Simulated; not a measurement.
All-electron atom: He II in 1s1. Method: non-relativistic Kohn-Sham, PBE, spin-unpolarised, spherical densities, point nucleus; without spin polarisation the odd electron is poorly described; computed with a radial shooting solver on a logarithmic mesh with Libxc functionals.

Normalised radial functions P(r) = r R(r), r in bohr:

```
   r/bohr * 1s (the largest magnitude, 1.01, reaches the edge; | marks zero)
  0.02916 |       *
  0.03677 |         *
  0.04637 |            *
  0.05801 |               *
  0.07316 |                  *
  0.09226 |                      *
   0.1154 |                           *
   0.1456 |                                *
   0.1836 |                                     *
   0.2315 |                                           *
   0.2896 |                                                *
   0.3653 |                                                    *
   0.4606 |                                                      *
   0.5763 |                                                      *
   0.7268 |                                                  *
   0.9166 |                                            *
    1.156 |                                   *
    1.446 |                         *
    1.824 |               *
      2.3 |        *
    2.877 |   *
```

1s: eigenvalue -39.128 eV, 0 radial nodes, <r> = 0.784 bohr, 90 % of the charge inside 1.41 bohr.

Run time: the calculation behind this took 0.02 s of wall time on one thread (processor not recorded).
